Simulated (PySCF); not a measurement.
One of the candidates below gave these computed data.

All candidates are C6H10N2OSi.

| technique | computed result |
| --- | --- |
| 1H NMR | chemical shifts (computed TMS as zero) by class: 6.80 (1 H), 6.40 (1 H), 5.20 (2 H), 2.87 (2 H), 2.73 (2 H), 0.50 (2 H) ppm [GIAO PBE0/pcSseg-1] |
| Rotational structure | rotational constants A, B, C: 2.347, 0.618, 0.543 GHz [GFN2-xTB] |
| Dipole | 4.05 D [PBE0/pcSseg-1] |
| NMR, other nuclei | isotropic shieldings of nuclei other than C and H, by class: -30 (1 N), 261 (1 N), -299 (1 O), 394 (1 Si) ppm [GIAO PBE0/pcSseg-1] |
| 13C NMR | chemical shifts (computed TMS as zero) by class: 214.6 (1 C), 160.1 (1 C), 142.4 (1 C), 125.2 (1 C), 44.9 (1 C), 13.3 (1 C) ppm [GIAO PBE0/pcSseg-1] |

Electronic properties: PySCF, gas phase, density fitting. Levels stand in brackets. One conformer (not necessarily the lowest) at the GFN2-xTB geometry, without solvent, vibrations or thermal averaging. NMR classes are plain means over equivalent atoms (diastereotopic ones count apart unless rotation or inversion swaps them), as if these changed places fast.

Question: Which candidate is it?
A. `C=C([SiH2]N)C(=O)CCC#N`
B. `CC(=O)[SiH2]NC/C=C\C#N`
C. `C=C(OC)[SiH2]/N=C/CC#N`
D. `CN[SiH2]Oc1ccccn1`

Answer: A. It is `C=C([SiH2]N)C(=O)CCC#N`. Numbering: `[CH2:1]=[C:2]([SiH2:3][NH2:4])[C:5](=[O:6])[CH2:7][CH2:8][C:9]#[N:10]`. Its formula, C6H10N2OSi, gives 4 degrees of unsaturation: 0 rings and 4 π bonds in the structure found. 6 carbons fall into 6 classes; from least to most shielded: ketone carbonyl carbon [C5] (214.6 ppm), fully substituted alkene carbon [C2] (160.1 ppm), terminal =CH2 carbon [C1] (142.4 ppm), nitrile carbon [C9] (125.2 ppm), sp3 carbon next to a carbonyl [C7] (44.9 ppm), sp3 carbon next to a nitrile [C8] (13.3 ppm). Hydrogen classes from least to most shielded: 1 H on a terminal =CH2 carbon, C1 (6.80 ppm), 1 H on a terminal =CH2 carbon, C1 (6.40 ppm), 2 H on an SiH2 silicon, Si3 (5.20 ppm), 2 H on an sp3 carbon next to a carbonyl, C7 (2.87 ppm, a mean of values up to 0.8 ppm apart in this geometry), 2 H on an sp3 carbon next to a nitrile, C8 (2.73 ppm, a mean of values up to 1.1 ppm apart in this geometry), 2 H on a silicon-bound nitrogen, N4 (0.50 ppm, a mean of values up to 0.9 ppm apart in this geometry). The other shieldings belong to: -30 ppm, nitrile nitrogen [N10]; 261 ppm, silicon-bound nitrogen [N4]; -299 ppm, ketone oxygen [O6]; 394 ppm, SiH2 silicon [Si3]. The optimised geometry has point group C1 and is an asymmetric top.

The others, at the same levels:
- `CN[SiH2]Oc1ccccn1` fails: its computed 13C shifts are 168.7 (1 C), 153.8 (1 C), 145.4 (1 C), 120.7 (1 C), 116.6 (1 C), 28.6 (1 C) ppm, 1H shifts are 8.42 (1 H), 7.91 (1 H), 6.99 (1 H), 6.92 (1 H), 5.44 (2 H), 2.80 (3 H), 0.17 (1 H) ppm and rotational constant A is 4.466 GHz (against 2.347 GHz).
- `C=C(OC)[SiH2]/N=C/CC#N` fails: its computed 13C shifts are 170.5 (1 C), 169.0 (1 C), 119.0 (1 C), 99.6 (1 C), 55.9 (1 C), 33.2 (1 C) ppm, 1H shifts are 8.51 (1 H), 5.18 (2 H), 4.80 (1 H), 4.71 (1 H), 3.73 (3 H), 3.23 (2 H) ppm and rotational constant A is 1.486 GHz (against 2.347 GHz).
- `CC(=O)[SiH2]NC/C=C\C#N` fails: its computed 13C shifts are 243.5 (1 C), 165.1 (1 C), 120.6 (1 C), 103.7 (1 C), 47.4 (1 C), 40.2 (1 C) ppm, 1H shifts are 6.53 (1 H), 5.35 (1 H), 4.95 (2 H), 3.99 (2 H), 2.47 (3 H), 0.76 (1 H) ppm and rotational constant A is 2.717 GHz (against 2.347 GHz).

Each candidate is one conformer, not necessarily the lowest. The conformers computed, where there is a choice (atom-mapped SMILES and torsion angles):
- `[CH3:1][NH:2][SiH2:3][O:4][c:5]1[cH:6][cH:7][cH:8][cH:9][n:10]1`: C1–N2–Si3–O4 177°, N2–Si3–O4–C5 176°, Si3–O4–C5–C6 180°
- `[CH2:1]=[C:2]([O:3][CH3:4])[SiH2:5]/[N:6]=[CH:7]/[CH2:8][C:9]#[N:10]`: C1–C2–O3–C4 3°, C1–C2–Si5–N6 -112°, C2–Si5–N6–C7 -94°, N6–C7–C8–C9 -112°
- `[CH3:1][C:2](=[O:3])[SiH2:4][NH:5][CH2:6]/[CH:7]=[CH:8]\[C:9]#[N:10]`: C1–C2–Si4–N5 164°, C2–Si4–N5–C6 173°, Si4–N5–C6–C7 -87°, N5–C6–C7–C8 127°

The conformers of `C=C([SiH2]N)C(=O)CCC#N` aren't listed.

Cost: 4 timed runs behind this (PBE0/pcSseg-1 NMR shielding; inputs of 20 atoms) took 50 s to 1.9 min of wall time each, on one thread of Arm Neoverse N1 or Arm Neoverse V2. The hosts were shared, so the times are rough.
